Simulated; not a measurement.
`CCC(CC(C)C(=O)OC)C(=O)OC` with charge +1. Charge 1, multiplicity 2. Geometry PBE-D4/def2-SVP, that of the neutral singlet; atoms count from 1.

```xyz
32

C     2.093   -1.219   -0.322
C     1.291   -0.509   -1.415
C    -0.232   -0.399   -1.135
C    -0.577    0.266    0.206
C     0.018    1.679    0.402
C    -0.554    2.722   -0.557
C    -0.197    2.101    1.850
O    -0.957    2.966    2.240
O     0.577    1.357    2.686
C     0.415    1.629    4.082
C    -0.842   -1.793   -1.184
O    -1.103   -2.494   -0.224
O    -1.025   -2.196   -2.469
C    -1.525   -3.530   -2.625
H     1.700   -2.237   -0.120
H     2.067   -0.665    0.638
H     3.156   -1.320   -0.618
H     1.692    0.515   -1.574
H     1.420   -1.033   -2.386
H    -0.678    0.169   -1.978
H    -1.682    0.328    0.305
H    -0.238   -0.398    1.025
H     1.120    1.608    0.272
H    -0.098    3.717   -0.387
H    -1.646    2.832   -0.405
H    -0.373    2.439   -1.612
H     1.148    0.991    4.606
H     0.603    2.700    4.301
H    -0.615    1.385    4.416
H    -1.637   -3.692   -3.711
H    -2.501   -3.648   -2.113
H    -0.821   -4.270   -2.194
```

Problem. Estimate the Mulliken populations of the heavy atoms from the PBE0/def2-SVP orbitals of the program.

Solution. 
```csv
atom,charge (e),spin (α − β)
C1,-0.11,0.00
C2,-0.11,0.01
C3,-0.16,0.07
C4,-0.03,0.01
C5,-0.20,0.06
C6,-0.04,0.00
C7,0.31,-0.04
O8,-0.08,0.40
O9,-0.31,0.05
C10,0.07,0.00
C11,0.31,-0.03
O12,-0.10,0.38
O13,-0.30,0.05
C14,0.07,0.01
```
Mulliken values depend strongly on the basis.

Problem. Where does the spin sit?

Solution. Summed by element: C 0.09, O 0.88, H 0.03, of 1 unpaired in all. Largest on single atoms: O8 0.40, O12 0.38, C3 0.07.

Problem. And the Mayer bond orders between heavy atoms (over 0.3)?

Solution. C1–C2 1.08 (1.53 Å); C2–C3 1.03 (1.55 Å); C3–C4 1.01 (1.54 Å); C3–C11 0.90 (1.52 Å); C4–C5 1.03 (1.55 Å); C5–C6 1.05 (1.53 Å); C5–C7 0.90 (1.52 Å); C7–O8 1.89 (1.22 Å); C7–O9 1.23 (1.36 Å); O9–C10 0.86 (1.43 Å); C11–O12 1.86 (1.22 Å); C11–O13 1.25 (1.36 Å); O13–C14 0.86 (1.43 Å).
